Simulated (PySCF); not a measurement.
B3LYP has the VWN-RPA correlation part, as in Gaussian. Delta-SCF ions had no search for a lower state. Excitations are Tamm–Dancoff values on a coarser integration grid. The basis has no diffuse functions, so Rydberg states are missing or too high.

Cartesian coordinates (Å):
```xyz
13

C      2.1354    -0.1468    -0.7555
S      0.9766    -1.1243     0.2407
C     -0.5708    -0.4532    -0.3350
C     -1.0305     0.9048     0.1270
C     -1.6935    -0.3339     0.6571
H      3.1411    -0.4481    -0.4647
H      2.0097     0.9177    -0.5591
H      2.0015    -0.3448    -1.8188
H     -0.8430    -0.7454    -1.3424
H     -0.3780     1.4483     0.7964
H     -1.5731     1.5177    -0.5807
H     -2.6899    -0.5776     0.3147
H     -1.4856    -0.6145     1.6804
```
Charge 0, multiplicity 1.

Question: Give the vertical ionisation energy (Delta-SCF), dipole moment, HOMO, total energy and S1–T1 gap (TDA) at the level B3LYP-D3(BJ)/def2-TZVP (PySCF).

Answer: 
| Quantity | Result |
|---|---|
| vertical ionisation energy (Delta-SCF) | 8.41 eV |
| dipole moment | 0.321 e·Å |
| HOMO | -6.05 eV |
| total energy | -555.5082 Ha |
| S1–T1 gap (TDA) | 0.49 eV |
